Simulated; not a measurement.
Program: an electronic-structure code.

Input:

```yaml
crystal:
  lattice:
    - [7.398, 0.0, 0.0]
    - [-3.699, 6.406856, 0.0]
    - [0.0, 0.0, 11.0]
  atoms:
    - { symbol: C, position: [-0.01706065, -0.01259146, 0.07187556] }
    - { symbol: C, position: [0.20459612, 0.09823455, 0.07088593] }
    - { symbol: C, position: [-0.01561516, 0.31844536, 0.08466739], spin: -0.09 }
    - { symbol: C, position: [0.20385618, 0.43043318, 0.07738133] }
    - { symbol: C, position: [-0.01562072, 0.65780606, 0.08464931], spin: -0.09 }
    - { symbol: C, position: [0.20385558, 0.76529382, 0.0773731] }
    - { symbol: C, position: [0.3154215, -0.01259407, 0.07187536] }
    - { symbol: C, position: [0.53753573, 0.09897447, 0.0773703] }
    - { symbol: C, position: [0.315422, 0.31988845, 0.07187476] }
    - { symbol: C, position: [0.53753843, 0.43043318, 0.0773632] }
    - { symbol: C, position: [0.3158627, 0.65386788, 0.0797448], spin: -0.08 }
    - { symbol: C, position: [0.53792775, 0.76490054, 0.07922927] }
    - { symbol: C, position: [0.64896256, -0.01303381, 0.0797424], spin: -0.08 }
    - { symbol: C, position: [0.87239734, 0.09897518, 0.07738031] }
    - { symbol: C, position: [0.64502704, 0.31845055, 0.0846464], spin: -0.09 }
    - { symbol: C, position: [0.87125914, 0.43156857, 0.12110292] }
    - { symbol: C, position: [0.64896174, 0.65386823, 0.07973348], spin: -0.08 }
    - { symbol: C, position: [0.87239555, 0.76529501, 0.07736495] }
    - { symbol: C, position: [0.87120368, 0.43154823, 0.26559667] }
    - { symbol: H, position: [0.79042265, 0.51205076, 0.29912754] }
    - { symbol: H, position: [0.79063764, 0.27025697, 0.29911514] }
    - { symbol: H, position: [1.03245881, 0.51226346, 0.2991728] }
magnetization:
  spin_polarized: true
basis:
  ecutwfc: 420.0
kpoints:
  mp_grid: { grid: [2, 2, 1] }
hamiltonian:
  xc: pbe
scf:
  occupations: { method: fermi_dirac, width: 0.05 }
  lower_state_search: "off"
  max_iter: 64
neb:
  images: 7
  f_tol: 0.05
  initial_path: idpp
  max_iterations: 8
  optimiser: lbfgs
  final_atoms:
    - { symbol: C, position_ang: [-0.01770411, -0.01303381, 0.0797424] }
    - { symbol: C, position_ang: [0.20573067, 0.09897518, 0.07738031] }
    - { symbol: C, position_ang: [-0.02163963, 0.31845055, 0.0846464] }
    - { symbol: C, position_ang: [0.20459247, 0.43156857, 0.12110292] }
    - { symbol: C, position_ang: [-0.01770493, 0.65386823, 0.07973348] }
    - { symbol: C, position_ang: [0.20572888, 0.76529501, 0.07736495] }
    - { symbol: C, position_ang: [0.31627268, -0.01259146, 0.07187556] }
    - { symbol: C, position_ang: [0.53792945, 0.09823455, 0.07088593] }
    - { symbol: C, position_ang: [0.31771817, 0.31844536, 0.08466739] }
    - { symbol: C, position_ang: [0.53718951, 0.43043318, 0.07738133] }
    - { symbol: C, position_ang: [0.31771261, 0.65780606, 0.08464931] }
    - { symbol: C, position_ang: [0.53718891, 0.76529382, 0.0773731] }
    - { symbol: C, position_ang: [0.64875483, -0.01259407, 0.07187536] }
    - { symbol: C, position_ang: [0.87086906, 0.09897447, 0.0773703] }
    - { symbol: C, position_ang: [0.64875533, 0.31988845, 0.07187476] }
    - { symbol: C, position_ang: [0.87087176, 0.43043318, 0.0773632] }
    - { symbol: C, position_ang: [0.64919603, 0.65386788, 0.0797448] }
    - { symbol: C, position_ang: [0.87126108, 0.76490054, 0.07922927] }
    - { symbol: C, position_ang: [1.20453701, 0.43154823, 0.26559667] }
    - { symbol: H, position_ang: [1.12375598, 0.51205076, 0.29912754] }
    - { symbol: H, position_ang: [1.12397097, 0.27025697, 0.29911514] }
    - { symbol: H, position_ang: [1.36579214, 0.51226346, 0.2991728] }
  order_check: true
```

Launched with:

```bash
$ dft run input.yaml --threads 2 --pin off --max-ram 5120MiB --backend cpu --events-out ev --progress --plain --runs-dir out
```

Task: What happens when this is run?

Result: The input was rejected before any iteration.

```
Error: 22 input errors — fix all and re-run
  1. invalid value for `neb.final_atoms`: atom 0 takes position alone, and under basis.gaussian position_ang alone
  2. invalid value for `neb.final_atoms`: atom 1 takes position alone, and under basis.gaussian position_ang alone
  3. invalid value for `neb.final_atoms`: atom 2 takes position alone, and under basis.gaussian position_ang alone
  4. invalid value for `neb.final_atoms`: atom 3 takes position alone, and under basis.gaussian position_ang alone
  5. invalid value for `neb.final_atoms`: atom 4 takes position alone, and under basis.gaussian position_ang alone
  6. invalid value for `neb.final_atoms`: atom 5 takes position alone, and under basis.gaussian position_ang alone
  7. invalid value for `neb.final_atoms`: atom 6 takes position alone, and under basis.gaussian position_ang alone
[...]
 20. invalid value for `neb.final_atoms`: atom 19 takes position alone, and under basis.gaussian position_ang alone
 21. invalid value for `neb.final_atoms`: atom 20 takes position alone, and under basis.gaussian position_ang alone
 22. invalid value for `neb.final_atoms`: atom 21 takes position alone, and under basis.gaussian position_ang alone
```

Cost: the PBE path search behind this (22 atoms in its input) lasted 0.03 s of wall time on 2 threads of Arm Neoverse V1. The host was shared, so the time is rough. The program was a development build.
